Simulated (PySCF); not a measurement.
rhenium atom (Re), sextet (core potentials on Re).

Here is a job for PySCF.
```python
from pyscf import gto, scf, dft

mol = gto.Mole()
mol.atom = '''
    Re    0.00000000    0.00000000    0.00000000
'''
mol.basis = 'def2-tzvp'
mol.ecp = {'Re': 'def2-tzvp'}
mol.spin = 5
mol.verbose = 4
mol.build()

mf = dft.UKS(mol)
mf.xc = 'blyp'
mf.kernel()
```

Problem. What does this run give for the total energy and <S^2>?

Solution. 
total energy: -78.1578 hartree (core electrons replaced by the potential)
<S^2>: 8.759

These values belong to the state on which the SCF converged, which isn't shown to be the lowest.
